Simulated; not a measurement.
CH6BNO (`BNCO`), 10 atoms. The species carries charge 0 and has multiplicity 1. All runs use 2 threads of an Arm Neoverse V1 on a shared host. Correlated methods freeze the cores.

(1) Give the basis size and wall time and peak host memory of each of these runs. RKS SPW92 (LDA)/def2-TZVPP energy; RKS PBE0-D4/def2-SVP energy; RKS PBE0-D4/def2-TZVP frequencies; RKS PBE0-D4/def2-QZVPP energy; RKS ωB97M-V/def2-QZVPP energy; RKS BLYP-D4/def2-TZVPP energy; RKS PBE0-D4/def2-TZVP relaxation (8 steps); RKS ωB97M-V/def2-SVP energy; RKS revPBE-D4/def2-TZVPP energy; RKS ωB97X-V/def2-TZVPP energy; RHF-CCSD(T)/def2-SVP energy; RHF-MP2/def2-QZVPP energy. (Estimate.)

## Answers

(1) The calculation gave: Other jobs shared the machine, so times are rough.

```
                     level                   job  functions  wall time  peak host memory (GiB)
      RKS PBE0-D4/def2-SVP                energy         86      1.1 s                    0.38
RKS SPW92 (LDA)/def2-TZVPP                energy        208      1.3 s                     0.2
  RKS revPBE-D4/def2-TZVPP                energy        208      2.1 s                     0.2
    RKS BLYP-D4/def2-TZVPP                energy        208      2.4 s                     0.2
      RHF-CCSD(T)/def2-SVP                energy         86      3.3 s                    0.38
      RKS ωB97M-V/def2-SVP                energy         86      4.2 s                    0.38
    RKS PBE0-D4/def2-QZVPP                energy        408      6.5 s                    0.97
    RKS ωB97X-V/def2-TZVPP                energy        208      8.5 s                    0.51
    RKS ωB97M-V/def2-QZVPP                energy        408       19 s                     1.2
        RHF-MP2/def2-QZVPP                energy        408       21 s                     2.1
     RKS PBE0-D4/def2-TZVP  relaxation (8 steps)        160       27 s                    0.29
     RKS PBE0-D4/def2-TZVP           frequencies        160      120 s                    0.38
```
